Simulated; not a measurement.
TiBr2(NMe2)2 (C₄H₁₂Br₂N₂Ti), 21 atoms. Hardware: 4 threads of Arm Neoverse V1 on a shared host.

Task: How many basis functions does each of these runs have, and roughly what does it cost? PBE0-D4/def2-SVP, charge 0 singlet, relaxation, 10 steps; PBE0-D4/def2-TZVP, charge -1 doublet at the geometry of the charge 0 singlet, energy; HF/STO-3G, charge 0 singlet, energy; PBE0-D4/def2-SVP, charge 0 singlet, energy, from earlier orbitals; BHLYP-D4/def2-TZVP, charge 1 doublet at the geometry of the charge 0 singlet, energy, from earlier orbitals; r2SCAN-D4/def2-TZVP, charge 0 singlet, energy, from earlier orbitals; PBE-D4/def2-TZVP, charge 0 triplet at the geometry of the charge 0 singlet, energy, from earlier orbitals; LDA (SPW92)/def2-TZVP, charge 0 singlet, energy, from earlier orbitals; r2SCAN-D4/def2-TZVP, charge 0 triplet at the geometry of the charge 0 singlet, energy, from earlier orbitals; PBE0-D4/def2-TZVP, charge 0 triplet at the geometry of the charge 0 singlet, energy; BHLYP-D4/def2-TZVP, charge 0 singlet, energy, from earlier orbitals; PBE-D4/def2-TZVP, charge 1 doublet at the geometry of the charge 0 singlet, energy, from earlier orbitals.

Result: Other jobs shared the machine, so times can vary by a factor of up to 3. A dash marks memory too small to be measured apart from the calling script's.

```csv
run,functions,fitting or Cholesky vectors,wall time,peak host memory (GiB)
"HF/STO-3G, charge 0 singlet, energy",96,1210,1.4 s,–
"LDA (SPW92)/def2-TZVP, charge 0 singlet, energy, from earlier orbitals",399,2723,7 s,1
"PBE0-D4/def2-SVP, charge 0 singlet, energy, from earlier orbitals",239,2451,12 s,0.99
"r2SCAN-D4/def2-TZVP, charge 0 singlet, energy, from earlier orbitals",399,2723,27 s,1.1
"PBE-D4/def2-TZVP, charge 1 doublet at the geometry of the charge 0 singlet, energy, from earlier orbitals",399,2723,35 s,1.2
"BHLYP-D4/def2-TZVP, charge 0 singlet, energy, from earlier orbitals",399,3180,36 s,2.6
"PBE-D4/def2-TZVP, charge 0 triplet at the geometry of the charge 0 singlet, energy, from earlier orbitals",399,2723,38 s,1.2
"BHLYP-D4/def2-TZVP, charge 1 doublet at the geometry of the charge 0 singlet, energy, from earlier orbitals",399,2842,83 s,2.8
"r2SCAN-D4/def2-TZVP, charge 0 triplet at the geometry of the charge 0 singlet, energy, from earlier orbitals",399,2723,87 s,1.4
"PBE0-D4/def2-TZVP, charge -1 doublet at the geometry of the charge 0 singlet, energy",399,2842,1.9 min,3
"PBE0-D4/def2-SVP, charge 0 singlet, relaxation, 10 steps",239,2707,2.3 min,1.1
"PBE0-D4/def2-TZVP, charge 0 triplet at the geometry of the charge 0 singlet, energy",399,2842,5.7 min,4.2
```
